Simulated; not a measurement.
A set of 12 reactions (group exchange), with CCSD(T)/CBS values in kJ/mol:

| reaction | ΔE |
| --- | --- |
| `CCC(C)O` + `CCC` → `CCCC(C)O` + `CC` | 1.5 |
| `B[SiH2]OBF` + `[CH3][SbH][CH3]` → `[BH2][Sb]([CH3])[CH3]` + `FBO[SiH3]` | -30.9 |
| `[NH2][Zn][AlH][Cl]` + `COCF` → `[NH2][Zn][CH2]F` + `C[O][AlH][Cl]` | -98.8 |
| `[BH2][GeH2][CH3]` + `C/C=C(\N)O` → `[BH2][GeH]([CH3])[CH3]` + `C=C(N)O` | -31.7 |
| `[F][AlH][SH]` + `[SiH3]C1CC1` → `[SiH3][AlH][SH]` + `FC1CC1` | 266.9 |
| `[SiH3][SiH2][S][GeH3]` + `[Cl][InH2]` → `[Cl][InH][GeH3]` + `[SiH3][SiH2]S` | -7.4 |
| `COB(C)F` + `BC/C(C)=C\F` → `BCB(C)F` + `CO/C(C)=C\F` | 152.2 |
| `[TeH]B1CS1` + `C#CCCl` → `C#CC[TeH]` + `ClB1CS1` | -50.6 |
| `BC(Cl)BO` + `O/C=C/[SiH3]` → `B[SiH2]/C=C/O` + `OBCCl` | 50.5 |
| `[SiH3][SiH]1[SiH2]S1` + `CC(N)S` → `NC(S)C[SiH3]` + `[SiH2]1[SiH2]S1` | 17.2 |
| `C[CH](Cl)[GeH2][F]` + `CC=O` → `C[C](=O)[GeH2][F]` + `CCCl` | 8.3 |
| `NC[SiH2]S[SiH3]` + `C#C` → `C#C[SiH2]CN` + `[SiH3]S` | 27.6 |

Gas-phase electronic energies from the program, PBE0-D4/def2-TZVP geometries. CBS: MP2 limit from def2 TZ/QZ plus the TZ coupled-cluster correction, frozen cores. This one scheme is used for every species. Double bonds are as drawn, so ΔE can hold a change between cis and trans. Functionals use def2-TZVPP. B3LYP here is the variant with VWN-RPA as its local correlation; programs differ in this. Elements past krypton have def2 core potentials. For Ge, In, Sb, Te outer-core shells are correlated without core-valence functions, which leaves a few kJ/mol of doubt a bond. Scalar relativity is left out up to krypton. One conformer a species, not always the lowest.

Task: Give the mean, mean absolute and largest difference (level minus CCSD(T)/CBS, kJ/mol) for: ωB97M-V, B2PLYP, PBE, r2SCAN, PBE0, B3LYP, MP2/def2-TZVPP, SCS-MP2/def2-TZVPP, CCSD/def2-TZVPP, CCSD(T)/def2-TZVPP, HF/def2-QZVPP, MP2/def2-QZVPP, SCS-MP2/def2-QZVPP, CCSD/CBS(def2). (Estimate.)

Result: the program gave:
```tsv
level	mean	mean absolute	largest
ωB97M-V	-1.3	3.5	-7.1
B2PLYP	-1.8	3.4	-7.4
PBE	-4.5	11.6	-37.8
r2SCAN	-3.0	5.8	-19.7
PBE0	-2.7	9.0	-30.0
B3LYP	-3.2	8.0	-18.3
MP2/def2-TZVPP	-0.4	6.2	16.6
SCS-MP2/def2-TZVPP	0.0	4.1	9.5
CCSD/def2-TZVPP	-0.2	3.3	10.2
CCSD(T)/def2-TZVPP	-0.5	1.9	-6.3
HF/def2-QZVPP	3.2	12.3	65.5
MP2/def2-QZVPP	-0.1	6.6	21.5
SCS-MP2/def2-QZVPP	0.4	4.4	14.3
CCSD/CBS(def2)	0.3	2.0	10.2
```

The largest T1 diagnostic in the set is 0.015, for `[NH2][Zn][CH2]F` (customary mark 0.02).

CCSD(T)/CBS is a level of theory with its own doubt, and the functionals carry their triple-zeta basis error, so these figures describe this set and don't rank the functionals.

Wall-clock times of runs on species here (4 to 18 atoms): PBE0-D4/def2-TZVPP single point (48 runs), 0.4 to 7.5 s each on 2 to 4 threads, plus one NVIDIA H100 GPU for 2 of the runs; wB97M-V/def2-TZVPP single point (48 runs), 1.1 to 25 s each on 2 to 4 threads, plus one NVIDIA H100 GPU for 2 of the runs; PBE0-D4/def2-TZVP relaxation (48 runs), 2.4 s to 2.4 min each on 2 to 4 threads, plus one NVIDIA H100 GPU for 3 of the runs; PBE0-D4/def2-TZVP vibrational analysis (35 runs), 5.5 s to 4 min each on 2 to 4 threads. They ran on various AMD EPYC, Arm Neoverse and Intel Xeon processors (where recorded). Some hosts and some GPUs were shared, so the times are rough. The program was a development build.
